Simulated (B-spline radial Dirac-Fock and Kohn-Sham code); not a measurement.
## Magnetic form factor of the 3d shell of Bk⁷⁶⁺

System: the Bk⁷⁶⁺ ion, 1s2 2s2 2p6 3s2 3p6 3d3.

The run's input, task.json:

```json
{"items": [{
  "Z": 97,
  "q": 76,
  "cfg": [[1, 0, 2], [2, 0, 2], [2, 1, 6], [3, 0, 2], [3, 1, 6], [3, 2, 3]],
  "A": 247,
  "rrms": 5.8153,
  "do": ["scatter"],
  "s": [0.0, 0.05, 0.1, 0.15, 0.2, 0.25, 0.3, 0.35, 0.4, 0.45, 0.5, 0.6, 0.7, 0.8, 0.9, 1.0, 1.1, 1.2, 1.4, 1.6, 1.8, 2.0, 2.5, 3.0, 3.5, 4.0, 5.0, 6.0],
  "pz": [0, 0.1, 0.14, 0.2, 0.29, 0.41, 0.58, 0.82, 1.2, 1.7, 2.4, 3.4, 4.8, 6.8, 9.7, 14.0, 20.0, 28.0, 39.0, 56.0, 80.0],
  "hv_scatter": [1000, 2000, 5000, 10000, 17479.3, 100000, 200000, 1000000]
}]}
```

Run with: `python xray_run.py task.json out`

Method: Dirac-Fock orbitals of the configuration average with a finite nucleus. Computed with an atomic code on a B-spline grid. ⟨j_K⟩ is the integral of the 3d radial density with the spherical Bessel function j_K(4πsr), s = sin θ/λ.

```csv
s (Å⁻¹),⟨j0⟩,⟨j2⟩,⟨j4⟩
0,1.0000,0.0000,0.0000
0.05,0.9997,0.0001,0.0000
0.1,0.9988,0.0005,0.0000
0.15,0.9972,0.0011,0.0000
0.2,0.9951,0.0020,0.0000
0.25,0.9923,0.0031,0.0000
0.3,0.9890,0.0044,0.0000
0.35,0.9850,0.0060,0.0000
0.4,0.9805,0.0078,0.0000
0.45,0.9754,0.0098,0.0000
0.5,0.9697,0.0120,0.0001
0.6,0.9566,0.0172,0.0001
0.7,0.9415,0.0231,0.0002
0.8,0.9242,0.0298,0.0004
0.9,0.9051,0.0372,0.0006
1,0.8842,0.0451,0.0009
1.1,0.8616,0.0536,0.0013
1.2,0.8375,0.0626,0.0018
1.4,0.7855,0.0814,0.0031
1.6,0.7294,0.1011,0.0051
```

Radial moments of the shell: ⟨r²⟩ = 0.01670, ⟨r⁴⟩ = 0.0004654, ⟨r⁶⟩ = 1.948e-05 in powers of bohr.
